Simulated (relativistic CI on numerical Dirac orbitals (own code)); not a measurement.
## Sensitivity of the levels of Rf LXXXVIII to α and to the nuclear radius

These numbers are calculated, not measured: Dirac-Coulomb-Breit CI, KLI orbitals optimised for each configuration, derivatives by finite differences, unscaled Slater integrals, QED left out (own radial code, finite nucleus).

CI space (outside the closed core [Ne]): 3s²3p⁵, 3s²3p⁴3d, 3s3p⁶, 3s3p⁵3d, 3s3p⁴3d², 3p⁶3d, 3p⁵3d², 3p⁴3d³. Double excitations out of closed p, d and f shells are left out; levels of such configurations are missing from the list, as are those of other unlisted configurations, and high levels can miss mixing partners.

With x = (α/α₀)² − 1 an excitation energy changes as ω = ω₀ + qx; K = 2q/ω₀ is the relative enhancement. Terms are leading LS components, so labels can repeat. The field-shift factor is F = δν/δ⟨r²⟩ for the transition from the lowest level.

Lowest level 3s²3p⁵ ²P°3/2.

```tsv
Level	ω₀ (cm⁻¹)	q (cm⁻¹)	F (GHz/fm²)
3s²3p⁴3d ²D3/2	2975641	373000	301
3s²3p⁴3d ⁴D5/2	3062499	368300	310
3s²3p⁴3d ⁴P1/2	3074216	380400	268
3s²3p⁴3d ²F7/2	3074252	339800	316
3s²3p⁴3d ²D3/2	3353862	385800	336
3s²3p⁴3d ²F7/2	6042573	3.56e+06	788
3s²3p⁴3d ⁴F9/2	6060724	3.546e+06	814
3s²3p⁴3d ²P1/2	6190427	3.602e+06	653
3s²3p⁴3d ²D5/2	6441243	3.596e+06	805
3s²3p⁴3d ²P3/2	6534436	3.607e+06	810
3s²3p⁴3d ²D5/2	6590192	3.609e+06	768
3s²3p⁵ ²P°1/2	15682393	2.498e+07	-26700
3s3p⁶ ²S1/2	18380925	2.559e+07	-81700
```

At this charge energies of transitions that change n are usually good to better than 1 %, and those within a shell (Δn = 0) to a few per cent.

(1) Which transition from the lowest level has the largest |K|?

## Answers

(1) 3s²3p⁵ ²P°1/2 at 15682393 cm⁻¹, K = 3.19.
